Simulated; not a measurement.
Isolated molecules relaxed with PBE0-D4/def2-TZVP; ΔE leaves out vibrations. CCSD(T)/CBS adds triple-zeta CCSD(T) − MP2 to the extrapolated MP2 energy (def2 sets, frozen cores). DFT in def2-TZVPP. B3LYP here is the variant with VWN-RPA as its local correlation; programs differ in this. One conformer a species, not always the lowest.

Reaction (redistribution): `N[SiH2]N1C[SiH2]1` + `N[CH]([AlH2])[SiH3]` → `N[SiH2]C(N)[SiH3]` + `[AlH2][N]1C[SiH2]1`

```json
{"level": "r2SCAN-D4", "ΔE (kcal/mol)": "-8.7", "difference from CCSD(T)/CBS": "-0.5"}
{"level": "PBE0-D4", "ΔE (kcal/mol)": "-7.8", "difference from CCSD(T)/CBS": "0.4"}
{"level": "B3LYP-D4", "ΔE (kcal/mol)": "-8.3", "difference from CCSD(T)/CBS": "-0.1"}
{"level": "r2SCAN", "ΔE (kcal/mol)": "-8.7", "difference from CCSD(T)/CBS": "-0.5"}
{"level": "PBE0", "ΔE (kcal/mol)": "-7.7", "difference from CCSD(T)/CBS": "0.5"}
{"level": "B3LYP", "ΔE (kcal/mol)": "-8.1", "difference from CCSD(T)/CBS": "0.1"}
{"level": "MP2/def2-TZVPP", "ΔE (kcal/mol)": "-8.7", "difference from CCSD(T)/CBS": "-0.5"}
{"level": "SCS-MP2/def2-TZVPP", "ΔE (kcal/mol)": "-8.7", "difference from CCSD(T)/CBS": "-0.5"}
{"level": "CCSD/def2-TZVPP", "ΔE (kcal/mol)": "-8.4", "difference from CCSD(T)/CBS": "-0.2"}
{"level": "HF/def2-QZVPP", "ΔE (kcal/mol)": "-6.8", "difference from CCSD(T)/CBS": "1.4"}
{"level": "CCSD(T)/CBS", "ΔE (kcal/mol)": "-8.2", "difference from CCSD(T)/CBS": "0"}
```

Largest T1 diagnostic among the species: 0.013.

In def2-TZVPP, CCSD(T) changes the Hartree–Fock value by −1.9 kcal/mol (the triples alone add −0.4 kcal/mol) and MP2 changes it by −1.8 kcal/mol.

CCSD(T)/CBS has its own doubt, a few kJ/mol and more with outer-core shells, so smaller differences from it don't rank the levels.

Wall times of runs on species here (10 to 15 atoms): PBE0-D4/def2-TZVPP single point (4 runs), 2.5 to 8.5 s each on 2 to 4 threads, plus one NVIDIA H100 GPU for one of the runs; PBE0-D4/def2-TZVP vibrational analysis (2 runs), 2 to 3.4 min each on 2 to 4 threads. They ran on various AMD EPYC, Arm Neoverse and Intel Xeon processors. The hosts and some GPUs were shared, so the times are rough. The program was a development build.
